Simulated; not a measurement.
All-electron atom: Bk77+ in [Ar] 3d2.

All-electron calculation, scalar-relativistic Kohn-Sham, PBE, spin-polarised, spherical densities, finite nucleus; open shells are filled with parallel spins first (spin-orbit coupling, left out, can overturn this in heavy ions); Fermi nuclear charge, rms radius 5.82 fm (estimated from 0.836 A^(1/3) + 0.57 fm). Program: a radial shooting solver on a logarithmic mesh with Libxc functionals.

Energy parts (eV):
| part | energy |
|---|---|
| total | -676530.72 |
| kinetic | 847774.34 |
| electron-nucleus | -1582524.02 |
| Hartree | 65608.85 |
| exchange-correlation | -7389.88 |

Orbitals (lengths in bohr, moments of r in powers of bohr):
orbital  occ.  eigenvalue (eV)      <r^2>       <r^4>
1s up       1        -138696.7  0.0002247   1.469e-07
1s down     1        -138696.6  0.0002246   1.469e-07
2s up       1        -31690.81   0.003291  0.00001900
2s down     1        -31676.59   0.003288  0.00001897
2p up       3        -27036.49   0.003013  0.00001803
2p down     3        -27023.97   0.003010  0.00001800
3s up       1        -12259.31    0.01941   0.0005581
3s down     1        -12240.24    0.01943   0.0005596
3p up       3        -10938.13    0.02059   0.0006473
3p down     3        -10919.85    0.02062   0.0006494
3d up       2        -10047.39    0.01651   0.0004528
3d down     0        -10024.11    0.01655   0.0004551

The highest occupied level is 3d up at -10047.4 eV. Summed over all electrons, <r^2> = 0.2206 bohr^2, which gives a Langevin (diamagnetic) susceptibility term of -0.175 x 10^-6 cm^3/mol. The spin density at the nucleus is -204.9 e/bohr^3 (1s -29.1, 2s -632.8, 3s 457.1). The density falls to 0.001 e/bohr^3 at r = 0.45 bohr. The electron density at the nucleus is 1.048e+07 e/bohr^3 (large components only).

Run time: the run behind this took 0.12 s on one thread (processor not recorded).
